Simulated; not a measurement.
Reactions of CH₅FGeSSi (`F[Si]1([GeH3])CS1`).

Gas-phase electronic energies from the program, PBE0-D4/def2-TZVP geometries. CBS: MP2 limit from def2 TZ/QZ plus the TZ coupled-cluster correction, frozen cores. This one scheme is used for every species. For Ge outer-core shells are correlated without core-valence functions, which leaves a few kJ/mol of doubt a bond. Scalar relativity is left out up to krypton. Each species was taken in one conformer, which may not be the lowest.

Task: Order these by ΔE at CCSD(T)/CBS, lowest first. (Best estimate.)
A. `F[Si]1([GeH3])CS1` + `OPO` → `O[P](O)[GeH3]` + `F[SiH]1CS1`
B. `F[Si]1([GeH3])CS1` + `OBF` → `FB[O][GeH3]` + `F[SiH]1CS1`
C. `F[Si]1([GeH3])CS1` + NH₃ → `[NH2][GeH3]` + `F[SiH]1CS1`
D. `F[Si]1([GeH3])CS1` + `CBS` → `CB[S][GeH3]` + `F[SiH]1CS1`

Result: D (-19.5 kJ/mol), B (-1.8 kJ/mol), A (+19.3 kJ/mol), C (+27.5 kJ/mol).

Largest T1 diagnostic: 0.014, for `O[P](O)[GeH3]`.

Wall-clock times of runs on species here: PBE0-D4/def2-TZVP vibrational analysis (8 runs), 7.5 s to 1.7 min each. They ran on 2 to 4 threads of various AMD EPYC, Arm Neoverse and Intel Xeon processors (where recorded). Some shared hosts; development build.
